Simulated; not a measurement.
Consider the redistribution: `O[AsH][GeH3]` + `C#C[SiH2]N` → `N[AsH]O` + `C#C[SiH2][GeH3]`.

Isolated molecules relaxed with PBE0-D4/def2-TZVP; ΔE leaves out vibrations. CCSD(T)/CBS adds triple-zeta CCSD(T) − MP2 to the extrapolated MP2 energy (def2 sets, frozen cores). Functionals use def2-TZVPP. B3LYP here is the variant with VWN-RPA as its local correlation; programs differ in this. For As, Ge outer-core shells are correlated without core-valence functions, which leaves a few kJ/mol of doubt a bond. Scalar relativity is left out up to krypton. One conformer a species, not always the lowest.

| level | ΔE (kJ/mol) | difference from CCSD(T)/CBS |
| --- | --- | --- |
| PBE-D4 | 54.3 | -8.4 |
| PBE0-D4 | 59.3 | -3.4 |
| BHLYP-D4 | 70.1 | 7.4 |
| CAM-B3LYP-D4 | 65.0 | 2.3 |
| ωB97M-V | 64.7 | 2.0 |
| PBE | 54.5 | -8.2 |
| revPBE | 54.1 | -8.6 |
| BLYP | 61.3 | -1.4 |
| B3LYP | 65.1 | 2.4 |
| r2SCAN0 | 65.4 | 2.7 |
| CAM-B3LYP | 65.3 | 2.6 |
| LC-ωPBE | 58.9 | -3.8 |
| RPA@PBE/def2-TZVPP | 58.9 | -3.8 |
| HF/def2-TZVPP | 74.4 | 11.7 |
| CCSD(T)/def2-TZVPP | 61.2 | -1.5 |
| HF/def2-QZVPP | 74.5 | 11.8 |
| CCSD(T)/CBS | 62.7 | 0 |

Task: What do rigid-rotor, harmonic-oscillator terms from PBE0-D4/def2-TZVP frequencies (298.15 K, 1 bar) make of the CCSD(T)/CBS value? (Estimate.)

Result: Computed: ΔZPE = +1.3 kJ/mol, ΔH = +62.9 kJ/mol, ΔS = -7 J/(mol·K), ΔG = +65.0 kJ/mol.

Largest T1 diagnostic among the species: 0.013.

At CCSD(T), def2-SVP lies −4.1 kJ/mol from the extrapolated value and def2-TZVPP −1.5 kJ/mol. From r2SCAN to r2SCAN0 (25 % exact exchange), in def2-TZVPP and without D4, ΔE moves by +3.4 kJ/mol.

CCSD(T)/CBS has its own doubt, a few kJ/mol and more with outer-core shells, so smaller differences from it don't rank the levels.

Wall-clock times of runs on species here (7 to 10 atoms): LC-wPBE/def2-TZVPP single point (4 runs), 2.1 to 3.7 s each; CAM-B3LYP-D4/def2-TZVPP single point (4 runs), 2.8 to 4.8 s each; wB97M-V/def2-TZVPP single point (4 runs), 8.5 to 18 s each; PBE0-D4/def2-TZVP vibrational analysis (4 runs), 77 s to 2.8 min each. They ran on 2 to 4 threads of various Arm Neoverse and Intel Xeon processors (where recorded). Some hosts were shared, so the times are rough. The program was a development build.
